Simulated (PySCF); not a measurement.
C$_{4}$H$_{9}$O, charge -1, singlet, geometry from GFN2-xTB (a state made from the parent by changing its charge) (in this run its highest filled SCF level lies above zero, so its values depend strongly on the basis, on diffuse functions most of all). Base run: PySCF with M062X/3-21G.

Geometry (Å):
```xyz
14

C      1.1095     0.0957    -1.0320
C      0.0824    -0.0523     0.1663
C     -1.0089    -1.0788    -0.3513
C     -0.6669     1.3425     0.2411
O      0.6405    -0.4065     1.2918
H      0.6189     0.3926    -1.9621
H      1.8579     0.8425    -0.7706
H      1.6181    -0.8550    -1.1859
H     -1.4610    -0.7606    -1.2937
H     -1.7896    -1.1797     0.4014
H     -0.5442    -2.0538    -0.4911
H      0.0448     2.1151     0.5288
H     -1.1252     1.6167    -0.7121
H     -1.4404     1.2917     1.0061
```
Charge -1, spin multiplicity 1.
All else is at PySCF's defaults.
Base energy -231.62630 Eh.

Each row names what was changed in the base input (with any setting that the change needs).

| change | ΔE vs base (µEh) | grid points | electrons on the grid |
|---|---|---|---|
| base | 0.0 | 158832 | 42.00010 |
| grids.atom_grid = (75, 302) | -10.0 | 204096 | 42.00010 |
| grids.prune = dft.gen_grid.sg1_prune | -154 | 70512 | 42.00011 |
| grids.atom_grid = (50, 194) | -997 | 92544 | 42.00005 |
| grids.radi_method = delley | -13.2 | 171720 | 42.00010 |
| grids.atom_grid = (150, 974) | -23.8 | 1138560 | 42.00000 |
| grids.level = 7 | -22.9 | 884232 | 42.00000 |
| grids.level = 2 | 163 | 104392 | 42.00008 |
| grids.level = 4 | -17.2 | 284064 | 41.99999 |
| grids.prune = dft.gen_grid.treutler_prune | 33.3 | 136152 | 42.00009 |
| grids.becke_scheme = stratmann | -3.2 | 158832 | 42.00011 |
